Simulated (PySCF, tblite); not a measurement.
Isomers of C5H10OSSi, one GFN2-xTB conformer each. Single-point energies are computed at PBE0/pcSseg-1 (PySCF, gas phase, no added dispersion term), electronic only.

**Question.** Rank them by PBE0/pcSseg-1 energy, lowest first (kJ/mol).
A. `[CH2:1]=[CH:2][SiH2:3][S:4][C@H:5]([CH3:6])[CH:7]=[O:8]` with C1–C2–Si3–S4 -97°, C2–Si3–S4–C5 48°, Si3–S4–C5–C6 -168°, S4–C5–C7–O8 -92°
B. `[CH2:1]=[CH:2][O:3][Si@@H:4]([CH3:5])[S:6][CH:7]=[CH2:8]` with C1–C2–O3–Si4 -3°, C2–O3–Si4–C5 -172°, O3–Si4–S6–C7 -172°, Si4–S6–C7–C8 -171°
C. `[CH2:1]=[CH:2][Si@@H:3]([SH:4])[O:5][CH:6]1[CH2:7][CH2:8]1` with C1–C2–Si3–S4 86°, C2–Si3–S4–H -54°, C2–Si3–O5–C6 -164°, Si3–O5–C6–C7 -161°
D. `[CH3:1]/[CH:2]=[CH:3]/[Si@@H:4]1[O:5][CH2:6][CH2:7][S:8]1` with C2–C3–Si4–O5 130°, C3–Si4–O5–C6 -114°, Si4–O5–C6–C7 -29°, O5–C6–C7–S8 44°, C6–C7–S8–Si4 -35°
E. `[O:1]=[CH:2][C@H:3]1[CH2:4][SiH2:5][CH2:6][S:7][CH2:8]1` with O1–C2–C3–C4 -1°, C2–C3–C4–Si5 40°, C3–C4–Si5–C6 33°, C4–Si5–C6–S7 -27°, Si5–C6–S7–C8 44°

**Answer.** D (0.0), B (82.9), C (109.9), A (154.2), E (197.8).

As drawn, the lowest has an Si–O bond and a C=C bond outside aromatic rings, which the highest lacks; the highest has a C=O bond, which the lowest lacks. GFN2-xTB itself gives, in the same order: 0.0, 100.7, 90.3, 208.6, 179.7. Both levels put the same isomer lowest; measured from each level's own lowest isomer, the values differ by up to 54.4 kJ/mol (C=C[SiH2]S[C@H](C)C=O: 208.6 against 154.2).

**Question.** Which frontier levels, dipoles and rotational constants go with these structures?

**Answer.** 
```json
{"SMILES": "C/C=C/[Si@@H]1OCCS1", "HOMO (eV, PBE0/pcSseg-1)": "-6.74", "LUMO (eV)": "-0.38", "dipole (D)": "1.00", "A, B, C (MHz)": "2864, 834.2, 726.7"}
{"SMILES": "C=CO[Si@@H](C)SC=C", "HOMO (eV, PBE0/pcSseg-1)": "-6.50", "LUMO (eV)": "-0.04", "dipole (D)": "1.41", "A, B, C (MHz)": "2258, 893.3, 674.1"}
{"SMILES": "C=C[Si@@H](S)OC1CC1", "HOMO (eV, PBE0/pcSseg-1)": "-7.18", "LUMO (eV)": "-0.67", "dipole (D)": "1.23", "A, B, C (MHz)": "2177, 841.7, 661.0"}
{"SMILES": "C=C[SiH2]S[C@H](C)C=O", "HOMO (eV, PBE0/pcSseg-1)": "-7.03", "LUMO (eV)": "-0.89", "dipole (D)": "2.00", "A, B, C (MHz)": "1820, 1092, 946.1"}
{"SMILES": "O=C[C@H]1C[SiH2]CSC1", "HOMO (eV, PBE0/pcSseg-1)": "-6.90", "LUMO (eV)": "-0.75", "dipole (D)": "3.20", "A, B, C (MHz)": "2069, 1607, 1382"}
```

**Question.** What happens when harmonic zero-point energies from GFN2-xTB frequencies are added?

**Answer.** 
```tsv
SMILES	ZPE (kJ/mol)	electronic (kJ/mol)	with ZPE (kJ/mol)
C/C=C/[Si@@H]1OCCS1	365.2	0.0	0.0
C=CO[Si@@H](C)SC=C	352.2	82.9	69.9
C=C[Si@@H](S)OC1CC1	352.5	109.9	97.2
C=C[SiH2]S[C@H](C)C=O	349.1	154.2	138.1
O=C[C@H]1C[SiH2]CSC1	360.2	197.8	192.8
```

The zero-point energies span 16.1 kJ/mol. The order is unchanged.

Wall time of the runs with 18 atoms in the input: PBE0/pcSseg-1 NMR shielding in PySCF (5 runs), 27 s to 2.4 min each. They ran on one thread of various Arm Neoverse and Intel Xeon processors. Each time covers all that its run computed. The hosts were shared, so the times are rough.
